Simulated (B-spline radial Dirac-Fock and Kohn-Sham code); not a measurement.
# Scattering functions of Ta⁶⁰⁺

System: tantalum as Ta⁶⁰⁺, configuration [Ne] 3s2 3p1.

Method: Dirac-Fock orbitals of the configuration average with a finite nucleus. Computed with a radial atomic solver. f₀ is the Fourier transform of the spherical electron density, S the Waller-Hartree incoherent function, and s = sin θ/λ. The electron scattering factor follows from the Mott-Bethe formula f_e = 0.023934 Å⁻¹·(Z − f₀)/s².

```
s (Å⁻¹)      f₀      S  f_e (Å)
      0  13.000  0.000        –
   0.08  12.992  0.012  224.411
   0.09  12.990  0.015  177.319
   0.11  12.985  0.022  118.711
   0.13  12.979  0.031   85.002
   0.16  12.968  0.046   56.125
   0.19  12.955  0.065   39.809
   0.23  12.935  0.095   27.176
   0.28  12.903  0.140   18.346
   0.34  12.858  0.205   12.452
   0.41  12.795  0.295    8.572
   0.49  12.709  0.416    6.010
   0.59  12.582  0.591    4.154
   0.71  12.404  0.832    2.877
   0.85  12.163  1.147    2.015
   1.02  11.830  1.563    1.407
   1.23  11.371  2.102    0.975
   1.48  10.778  2.742    0.680
   1.78  10.041  3.462    0.476
   2.13   9.197  4.206    0.337
   2.57   8.221  5.003    0.235
   3.09   7.236  5.813    0.165
   3.71   6.278  6.680    0.116
```

f₀ starts at the number of electrons, 13, and has fallen to half at s ≈ 3.57 Å⁻¹. The sum of ⟨r²⟩ over the electrons is 0.1686 bohr². For an ion f_e diverges as s goes to zero, because of the net charge.
